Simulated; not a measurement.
Isolated molecules relaxed with PBE0-D4/def2-TZVP; ΔE leaves out vibrations. CCSD(T)/CBS adds triple-zeta CCSD(T) − MP2 to the extrapolated MP2 energy (def2 sets, frozen cores). Functionals use def2-TZVPP. B3LYP here is the variant with VWN-RPA as its local correlation; programs differ in this. One conformer a species, not always the lowest.

`CB(F)F` + `F[SiH2]C[SiH3]` → `CB(F)[SiH2]F` + `FC[SiH3]`  (redistribution)

```csv
level,ΔE (kJ/mol),difference from CCSD(T)/CBS
PBE0-D4,310.1,-11.4
B3LYP-D4,307.5,-14.0
ωB97X-V,308.2,-13.3
ωB97M-V,319.8,-1.7
B2PLYP,316.7,-4.8
r2SCAN,317.3,-4.2
PBE0,308.0,-13.5
B3LYP,303.5,-18.0
HF/def2-TZVPP,321.8,0.3
MP2/def2-TZVPP,338.6,17.1
SCS-MP2/def2-TZVPP,327.3,5.8
CCSD(T)/def2-TZVPP,322.4,0.9
HF/def2-QZVPP,322.5,1.0
MP2/def2-QZVPP,338.3,16.8
HF/CBS(def2),322.5,1.0
CCSD/CBS(def2),321.8,0.3
CCSD(T)/CBS,321.5,0
```

Largest T1 diagnostic among the species: 0.013.

The D4 term adds +4.0 kJ/mol with B3LYP and +2.1 kJ/mol with PBE0; it sums over pairs of atoms, weighted by their polarisabilities, and B3LYP, whose exchange is more repulsive, gets the larger term. From PBE to PBE0 (25 % exact exchange), in def2-TZVPP and without D4, ΔE moves by +13.8 kJ/mol.

CCSD(T)/CBS has its own doubt, a few kJ/mol and more with outer-core shells, so smaller differences from it don't rank the levels.

Wall-clock times of runs on species here (7 to 11 atoms): PBE0-D4/def2-TZVPP single point (4 runs), 1.1 to 2.2 s each; B97M-V/def2-TZVPP single point (2 runs), 3.3 to 7 s each; MP2/def2-QZVPP single point (4 runs), 10 to 16 s each; CCSD(T)/def2-TZVPP single point (4 runs), 23 to 80 s each. They ran on 2 to 4 threads of various Arm Neoverse and Intel Xeon processors. The hosts were shared with other jobs. The program was a development build.
